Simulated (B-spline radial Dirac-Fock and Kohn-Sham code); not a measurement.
Method: Dirac-Fock energy differences between relaxed states, corrected for Breit and QED terms. Computed with a B-spline atomic structure program. Free atoms and ions in their tabulated ground configurations, energies from the vacuum level.

Q: Order these levels by binding energy, lowest first.
A. Sb⁺ 4s
B. Hg⁷⁺ 4f5/2
C. Rb⁵⁺ 4s
D. Mn⁵⁺ 3p1/2
E. Th²⁺ 5d3/2
F. Ho⁵⁺ 5p

A: F (92.17 eV), C (100.1 eV), E (112.3 eV), D (145.8 eV), A (179.9 eV), B (221.7 eV).

Q: Order these levels by binding energy, lowest first.
A. Rb⁶⁺ 3p3/2
B. Np⁶⁺ 5p3/2
C. Ir⁶⁺ 4d3/2
D. Bi⁵⁺ 4d5/2
E. At⁶⁺ 4f5/2
F. Pu⁵⁺ 5p1/2

A: E (286.8 eV), B (301.8 eV), A (340.9 eV), F (355.9 eV), C (412.0 eV), D (509.7 eV).

Q: Order these levels by binding energy, lowest first.
A. Pb 2p3/2
B. Rf⁺ 3s
C. Ac⁵⁺ 3s
D. Lu⁴⁺ 2s
E. Es⁶⁺ 3p1/2
F. Cs³⁺ 2p1/2

A: C (5068.8 eV), F (5398.8 eV), E (6667.6 eV), B (8206.5 eV), D (10938.5 eV), A (13041.8 eV).

Q: Order these levels by binding energy, lowest first.
A. Bk⁵⁺ 2p3/2
B. Cm 2p3/2
C. Sg³⁺ 2p3/2
D. Fm²⁺ 2p1/2
E. Ge³⁺ 1s
F. W⁶⁺ 2p1/2

A: E (11149.7 eV), F (11633.0 eV), B (18978.4 eV), A (19509.3 eV), C (23953.2 eV), D (26660.7 eV).

Q: Order these levels by binding energy, lowest first.
A. Hf 5p3/2
B. K³⁺ 3p
C. Ra²⁺ 6s
D. Cr³⁺ 3d
E. Sn⁺ 4d5/2
F. Yb⁺ 5p1/2

A: A (38.36 eV), E (40.01 eV), F (43.08 eV), D (46.77 eV), C (54.94 eV), B (61.73 eV).
